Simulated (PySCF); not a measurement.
A series of related compounds: Cu(acnac)(PH3) (SMILES CC1=CC(C)=[NH]->[Cu](<-[PH3])[O]1); SMILES CC1=CC(C)=[NH]->[Cu](<-[C-]#[O+])[O]1, C$_{6}$H$_{8}$CuNO$_{2}$; Cu(acnac)(SMe2) (SMILES CC1=CC(C)=[NH]->[Cu]([O]1)<-[S](C)C); `CC1=CC(C)=[NH]->[Cu]2(<-[CH2]=[CH]->2C)[O]1`, C$_{8}$H$_{14}$CuNO; Cu(acnac)(vtms), C$_{10}$H$_{20}$CuNOSi.

[PySCF: PBE0-D3(BJ)/def2-SVP geometry; B3LYP/pcSseg-1 (pcSseg-2 on Cu) with gauge-including orbitals; non-relativistic; rapidly exchanging positions averaged; gas phase; one conformer]

Referencing at the same level of theory: 15N vs NH3.

Q: How does the 63Cu shielding change along the series?

A: 
```
       compound               change  σ (ppm)  HOMO–LUMO gap (eV)
 Cu(acnac)(PH3)   donor: vtms to PH3      492                4.88
  Cu(acnac)(CO)    donor: vtms to CO      238                4.22
Cu(acnac)(SMe2)  donor: vtms to SMe2      738                4.43
Cu(acnac)(C3H6)  donor: vtms to C3H6      145                4.95
Cu(acnac)(vtms)                 base      135                4.93
```

Q: How does the 15N shift change along the series?

A: 
```csv
compound,change,δ (ppm),HOMO–LUMO gap (eV)
Cu(acnac)(PH3),donor: vtms to PH3,194.2,4.88
Cu(acnac)(CO),donor: vtms to CO,199.2,4.22
Cu(acnac)(SMe2),donor: vtms to SMe2,186.4,4.43
Cu(acnac)(C3H6),donor: vtms to C3H6,199.8,4.95
Cu(acnac)(vtms),base,204.9,4.93
```

Cost: 5 timed runs behind this (B3LYP/pcSseg-1 Cu:pcSseg-2 NMR shielding; inputs of 18 to 34 atoms) took 28 s to 1.7 min of wall time each (median 60 s), on 2 threads of various AMD EPYC and Intel Xeon processors. The hosts were shared, so the times are rough.
